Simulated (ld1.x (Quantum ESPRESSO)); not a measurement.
Pseudopotential generation for Ta: RRKJ, PBE, non-relativistic.

tantalum, norm-conserving RRKJ (Kleinman–Bylander form), made with ld1.x (Quantum ESPRESSO) 7.5 (PBE, non-relativistic). Core [Xe] 4f14, reference 5d3 6s1.5 6p0.5. Waves: 6s (bound): rc 2.80 bohr; 6p (bound): rc 3.25 bohr; 5d (bound): rc 2.85 bohr. Local part: all-electron potential smoothed inside 3.10 bohr (lloc = -2). Core correction: a·sin(br)/r model core inside 1.80 bohr. rho0 = 0.005.

All-electron outer shells of the reference configuration (PBE, non-relativistic, ld1.x):

| shell | level (eV) | outermost node (bohr) | outermost maximum (bohr) |
| --- | --- | --- | --- |
| 5p | -37.92 | 0.61 | 1.17 |
| 4f | -33.00 | – | 0.44 |
| 5d | -5.33 | 0.65 | 1.54 |
| 6s | -4.98 | 1.45 | 3.03 |
| 6p | -1.81 | 1.65 | 3.94 |

Q: Is a potential produced?

A: No. ld1.x (Quantum ESPRESSO) 7.5 stopped with "compute_chi: n is too large": the Bessel-function wave could not be built (negative determinant in compute_phi), and the routine for χ then failed on it.

Run time: the run behind this lasted 0.08 s of wall time on one thread (processor not recorded).
